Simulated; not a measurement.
Ba2+, configuration [Xe].

Calculated with a radial shooting solver on a logarithmic mesh with Libxc functionals: Dirac Kohn-Sham, PBE, spin-unpolarised, spherical densities, finite nucleus; Fermi nuclear charge, rms radius 4.8378 fm.

Energy parts (hartree):
| part | energy |
|---|---|
| total | -8138.4279 |
| kinetic | 8687.1774 |
| electron-nucleus | -19767.2518 |
| Hartree | 3139.5649 |
| exchange-correlation | -197.9184 |

Orbitals (lengths in bohr, moments of r in powers of bohr; <r^-3> diverges for s and p1/2; r(max) is where P^2 peaks):
| orbital | occ. | eigenvalue (hartree) | <r^-3> | r(max) | <r^4> | small-component weight |
|---|---|---|---|---|---|---|
| 1s1/2 | 2 | -1368.494 | - | 0.01642 | 2.075e-06 | 4.28e-02 |
| 2s1/2 | 2 | -216.6118 | - | 0.09302 | 0.0003458 | 9.23e-03 |
| 2p1/2 | 2 | -204.0751 | - | 0.07107 | 0.0002189 | 9.27e-03 |
| 2p3/2 | 4 | -190.0467 | 6295 | 0.07614 | 0.0002686 | 8.75e-03 |
| 3s1/2 | 2 | -46.08774 | - | 0.2665 | 0.01438 | 2.79e-03 |
| 3p1/2 | 2 | -40.82481 | - | 0.2531 | 0.01351 | 2.73e-03 |
| 3p3/2 | 4 | -38.11318 | 1247 | 0.2642 | 0.01579 | 2.59e-03 |
| 3d3/2 | 4 | -28.87864 | 202.6 | 0.2133 | 0.01238 | 2.47e-03 |
| 3d5/2 | 6 | -28.30062 | 185.5 | 0.2165 | 0.01300 | 2.43e-03 |
| 4s1/2 | 2 | -9.41115 | - | 0.6254 | 0.3833 | 8.41e-04 |
| 4p1/2 | 2 | -7.49775 | - | 0.6375 | 0.4587 | 7.77e-04 |
| 4p3/2 | 4 | -6.93252 | 260.7 | 0.6616 | 0.5342 | 7.31e-04 |
| 4d3/2 | 4 | -3.80721 | 34.37 | 0.6909 | 0.8862 | 5.90e-04 |
| 4d5/2 | 6 | -3.71110 | 31.19 | 0.6989 | 0.9316 | 5.78e-04 |
| 5s1/2 | 2 | -1.68793 | - | 1.472 | 13.18 | 1.78e-04 |
| 5p1/2 | 2 | -1.18927 | - | 1.623 | 22.33 | 1.40e-04 |
| 5p3/2 | 4 | -1.11143 | 35.69 | 1.690 | 26.36 | 1.29e-04 |

The highest occupied level is 5p3/2 at -30.244 eV. Summed over all electrons, <r^2> = 43.99 bohr^2, which gives a Langevin (diamagnetic) susceptibility term of -34.8 x 10^-6 cm^3/mol.

Cost: the calculation behind this took 0.24 s (wall time) on one thread (processor not recorded).
